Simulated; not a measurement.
[Mn(bdt)3]2- (C18H12MnS6²⁻). The state is a doublet with charge -2. Geometry PBE-D4/def2-SVP; atoms count from 1.

```tsv
atom	x (Å)	y (Å)	z (Å)
Mn1	0.0134	0.0144	-0.0105
S2	0.8813	1.8989	-1.0492
C3	-0.2039	2.3125	-2.3598
C4	0.0440	3.4251	-3.1978
C5	-0.8219	3.7550	-4.2540
C6	-1.9641	2.9664	-4.4908
C7	-2.2243	1.8559	-3.6702
C8	-1.3620	1.5073	-2.6042
S9	-1.6927	0.1264	-1.5796
H10	0.9419	4.0348	-3.0012
H11	-0.6032	4.6284	-4.8923
H12	-2.6546	3.2153	-5.3149
H13	-3.1150	1.2294	-3.8451
S14	-0.7823	1.4868	1.5839
C15	-1.7748	0.5380	2.6656
C16	-2.3941	1.1175	3.8006
C17	-3.2165	0.3641	4.6512
C18	-3.4427	-1.0011	4.3790
C19	-2.8426	-1.5930	3.2575
C20	-2.0026	-0.8509	2.3927
S21	-1.2301	-1.6037	1.0152
H22	-2.2128	2.1867	4.0016
H23	-3.6843	0.8426	5.5287
H24	-4.0864	-1.6041	5.0419
H25	-3.0103	-2.6593	3.0310
S26	1.9674	-0.0616	1.1694
C27	2.9297	-1.3446	0.4705
C28	4.2006	-1.6781	0.9981
C29	4.9642	-2.7243	0.4589
C30	4.4662	-3.4571	-0.6384
C31	3.2130	-3.1351	-1.1802
C32	2.4239	-2.0859	-0.6476
S33	0.8802	-1.6594	-1.3486
H34	4.5767	-1.0963	1.8562
H35	5.9474	-2.9701	0.8952
H36	5.0573	-4.2815	-1.0727
H37	2.8142	-3.6993	-2.0398
```

Single mean-field runs in def2-TZVP are fitted with def2-universal-jkfit. A multiply charged anion in the gas phase is held together partly by the finite basis. The charge -2 doublet is spin-contaminated (final ⟨S²⟩ up to 1.68, 0.75 for a pure state). The highest occupied level of the charge -2 doublet lies above zero (up to 1.07 eV). The electron is either unbound and held by the finite basis, or the level is raised by self-interaction error. At PBE0-D4/def2-TZVP a quartet of charge -2 lies 1.02 eV below the doublet, each at its own geometry.

Question: Estimate the Mulliken populations of the heavy atoms from the PBE0/def2-TZVP orbitals of the program.

Answer: 
| atom | charge (e) | spin (α − β) | d electrons |
| --- | --- | --- | --- |
| Mn1 | -0.12 | 1.29 | 5.66 |
| S2 | -0.26 | -0.02 | – |
| C3 | 0.16 | 0.01 | – |
| C4 | -0.22 | 0.01 | – |
| C5 | -0.13 | 0.00 | – |
| C6 | -0.13 | 0.01 | – |
| C7 | -0.22 | 0.01 | – |
| C8 | 0.16 | 0.01 | – |
| S9 | -0.26 | -0.02 | – |
| S14 | -0.26 | 0.02 | – |
| C15 | 0.16 | -0.03 | – |
| C16 | -0.21 | 0.03 | – |
| C17 | -0.13 | -0.04 | – |
| C18 | -0.13 | 0.03 | – |
| C19 | -0.21 | -0.03 | – |
| C20 | 0.16 | 0.03 | – |
| S21 | -0.23 | -0.16 | – |
| S26 | -0.23 | -0.16 | – |
| C27 | 0.16 | 0.03 | – |
| C28 | -0.21 | -0.03 | – |
| C29 | -0.13 | 0.03 | – |
| C30 | -0.13 | -0.03 | – |
| C31 | -0.22 | 0.03 | – |
| C32 | 0.16 | -0.03 | – |
| S33 | -0.26 | 0.02 | – |
Mulliken values depend strongly on the basis.

Question: Where does the spin sit?

Answer: Summed by element: Mn 1.29, S -0.31, C 0.01, H 0.00, of 1 unpaired in all. Largest on single atoms: Mn1 1.29, S21 -0.16, S26 -0.16.

Question: And the Mayer bond orders between heavy atoms (over 0.3)?

Answer: Mn1–S2 0.92 (2.32 Å); Mn1–S9 0.92 (2.32 Å); Mn1–S14 0.93 (2.31 Å); Mn1–S21 0.97 (2.28 Å); Mn1–S26 0.97 (2.28 Å); Mn1–S33 0.93 (2.31 Å); S2–C3 1.02 (1.75 Å); C3–C4 1.36 (1.41 Å); C3–C8 1.25 (1.43 Å); C4–C5 1.40 (1.41 Å); C5–C6 1.38 (1.41 Å); C6–C7 1.40 (1.41 Å); C7–C8 1.36 (1.41 Å); C8–S9 1.02 (1.75 Å); S14–C15 1.04 (1.75 Å); C15–C16 1.35 (1.42 Å); C15–C20 1.25 (1.43 Å); C16–C17 1.41 (1.40 Å); C17–C18 1.37 (1.41 Å); C18–C19 1.41 (1.40 Å); C19–C20 1.35 (1.42 Å); C20–S21 1.02 (1.75 Å); S26–C27 1.02 (1.75 Å); C27–C28 1.35 (1.42 Å); C27–C32 1.25 (1.43 Å); C28–C29 1.41 (1.40 Å); C29–C30 1.37 (1.41 Å); C30–C31 1.41 (1.40 Å); C31–C32 1.35 (1.42 Å); C32–S33 1.04 (1.75 Å).
